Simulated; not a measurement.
Reactions of C$_{3}$H$_{9}$GaO$_{2}$, SMILES `C[CH](C)[Ga]([OH])[OH]`.

Gas-phase electronic energies from the program, PBE0-D4/def2-TZVP geometries. CBS: MP2 limit from def2 TZ/QZ plus the TZ coupled-cluster correction, frozen cores. Functionals use def2-TZVPP. Elements past krypton have def2 core potentials. For Ga, Ge, Hf, In, K outer-core shells are correlated without core-valence functions, which leaves a few kJ/mol of doubt a bond. Scalar relativity is left out up to krypton. One conformer a species, not always the lowest.

```
                                                                                                   reaction  PBE0-D4 (kJ/mol)  MP2/CBS(def2) (kJ/mol)  CCSD/CBS(def2) (kJ/mol)  B2PLYP (kJ/mol)
                    `C[CH](C)[Ga]([OH])[OH]` + `[BH2][AlH][OH]` → `[BH2][AlH][O]C` + `C[CH2][Ga]([OH])[OH]`                55                      68                       59               51
            `C[CH](C)[Ga]([OH])[OH]` + `[OH][In]([F])[SH]` → `[OH][Ga]([OH])[F]` + `C[CH](C)[In]([OH])[SH]`               -11                     -15                       -9              -14
                                  `C[CH](C)[Ga]([OH])[OH]` + `[OH][K]` → `C[O][K]` + `C[CH2][Ga]([OH])[OH]`                42                      62                       52               40
          `C[CH](C)[Ga]([OH])[OH]` + `C[O][GeH]([SH])[Cl]` → `C[O][GeH]([Cl])[S]C` + `C[CH2][Ga]([OH])[OH]`                 4                       5                        6                4
`C[CH](C)[Ga]([OH])[OH]` + `[OH][Hf]([Cl])([Cl])[Cl]` → `C[O][Hf]([Cl])([Cl])[Cl]` + `C[CH2][Ga]([OH])[OH]`                35                      43                       38               28
                            `C[CH](C)[Ga]([OH])[OH]` + `CN[SiH2]Cl` → `CC(C)N(C)[SiH2]Cl` + `[OH][GaH][OH]`                32                      39                       39               37
```

(1) Give the CCSD(T)/CBS values in the same order. (Estimate.)

Largest T1 diagnostic: 0.016, for `[OH][In]([F])[SH]`.

## Answers

(1) The calculation gave: 61, -9, 54, 6, 38, 37 kJ/mol.

Wall-clock times of runs on species here (3 to 19 atoms): PBE0-D4/def2-TZVPP single point (16 runs), 1.1 to 13 s each on 2 to 4 threads, plus one NVIDIA H100 GPU for 4 of the runs; CCSD(T)/def2-TZVPP single point (16 runs), 1.5 s to 5.3 min each on 2 to 4 threads, plus one NVIDIA H100 GPU for 7 of the runs; PBE0-D4/def2-TZVP relaxation (16 runs), 6 s to 2.7 min each on 2 to 4 threads, plus one NVIDIA H100 GPU for 6 of the runs; PBE0-D4/def2-TZVP vibrational analysis (9 runs), 11 s to 2.8 min each on 2 to 4 threads. They ran on various AMD EPYC and Arm Neoverse processors (where recorded). Some hosts and some GPUs were shared with other jobs. The program was a development build.
